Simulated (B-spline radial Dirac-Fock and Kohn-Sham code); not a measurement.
Auger decay of the M1 hole in At⁵⁺

System: astatine as At⁵⁺ in the configuration [Xe] 4f14 5d10 6s2.

Calculated with an atomic code on a B-spline grid, using one-electron (LDA, Dirac) transition rates at Dirac-Fock energies. Kinetic energies are configuration averages from the vacuum level; the two-hole energies are estimated from single-hole states.

```tsv
transition	kinetic energy (eV)	width (meV)	share (%)
M1-M2N7	10.67	386	2.0
M1-M3N3	37.24	1110	5.9
M1-M2O3	112.2	340	1.8
M1-M4N1	257.7	509	2.7
M1-M3N5	291.2	581	3.1
M1-M5N1	378.9	706	3.7
M1-M3N6	589.1	3860	20.4
M1-M3N7	596.4	4750	25.1
M1-M5N5	924.9	354	1.9
M1-M5N7	1230.6	338	1.8
```

Coster-Kronig rates are the weakest part of this model and often come out 1.5 to 2.5 times too large. The listed channels hold 68 % of the non-radiative rate. Summed by principal shells, of 18.9 eV in all: MMN 78.9 %, MMO 13.0 %, MNN 5.9 %, MNO 1.3 %, MMP 0.7 %.
